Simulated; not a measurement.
Reaction (formal hydrolysis of a C–Si bond): `NC#CC[SiH3]` + H₂O → `NC#CCO` + SiH₄

Computed with an electronic-structure code on PBE0-D4/def2-TZVP structures; ΔE is electronic, products minus reactants. CCSD(T)/CBS is the MP2 limit (def2-TZVPP, def2-QZVPP) plus CCSD(T) − MP2 in def2-TZVPP, frozen cores. This one scheme is used for every species. DFT in def2-TZVPP. HSE06 is defined as in plane-wave codes. Each species was taken in one conformer, which may not be the lowest.

`NC#CC[SiH3]`:

```xyz
12

N     0.504    2.311   -1.777
C     0.170    1.470   -0.780
C    -0.076    0.736    0.143
C    -0.349   -0.203    1.210
Si    0.015   -1.961    0.623
H     0.489    1.905   -2.701
H     0.041    3.208   -1.753
H    -1.395   -0.162    1.532
H     0.269   -0.005    2.093
H     1.443   -2.082    0.234
H    -0.271   -2.925    1.721
H    -0.841   -2.292   -0.545
```

H₂O:

Cartesian coordinates in Å:
```
O -0.332 0.017 0.202
H -0.040 0.613 -0.490
H 0.372 -0.630 0.288
```

`NC#CCO`:

```xyz
10

N    -0.021   -2.222   -0.984
C     0.071   -1.045   -0.351
C     0.139    0.037    0.176
C     0.167    1.352    0.792
O    -0.318    2.396   -0.034
H    -0.578   -2.928   -0.527
H     0.838   -2.586   -1.367
H    -0.397    1.309    1.735
H     1.194    1.625    1.051
H    -1.095    2.063   -0.490
```

SiH₄:

Cartesian coordinates in Å:
```
Si 0.000 0.000 0.000
H 0.723 0.658 -1.117
H -1.337 -0.443 -0.469
H -0.161 0.962 1.119
H 0.775 -1.177 0.466
```

CCSD(T)/CBS gives +90.5 kJ/mol.

Q: Another level gave +67.2 kJ/mol. Which?
A. HSE06/def2-TZVPP
B. PBE/def2-TZVPP
C. BLYP/def2-TZVPP
D. r2SCAN0-D4/def2-TZVPP

A: C. BLYP 67.2, r2SCAN0-D4 84.6, HSE06 80.2, PBE 75.9 kJ/mol.

Largest T1 diagnostic among the species: 0.012.

Leaving LDA and LC-ωPBE aside and taking each functional with its dispersion term where it has one, the values, not all of them listed here, spread over 12.3 kJ/mol, from BLYP-D4 to PBE-QIDH. At CCSD(T), def2-SVP lies −27.3 kJ/mol from the extrapolated value and def2-TZVPP −6.9 kJ/mol. From BLYP to BHLYP (50 % exact exchange), in def2-TZVPP and without D4, ΔE moves by +6.6 kJ/mol.

CCSD(T)/CBS has its own doubt, a few kJ/mol and more with outer-core shells, so smaller differences from it don't rank the levels.

Wall times of runs on species here (3 to 12 atoms): BLYP-D4/def2-TZVPP single point (4 runs), 0.2 to 2.7 s each on 2 to 4 threads; CCSD(T)/def2-SVP single point (4 runs), 0.15 to 6 s each on 2 to 4 threads; LC-wPBE/def2-TZVPP single point (2 runs), 2.2 to 3 s each on 2 to 4 threads; CCSD(T)/def2-QZVPP single point (2 runs), 1.4 to 12 s each on 2 threads; MP2/def2-QZVPP single point (2 runs), 18 to 26 s each on 2 to 4 threads; PBE0-D4/def2-TZVP vibrational analysis (4 runs), 0.8 s to 2.7 min each on 2 to 4 threads. They ran on AMD EPYC 7B13 or Arm Neoverse V1 (where recorded). Some hosts were shared, and the program was a development build.
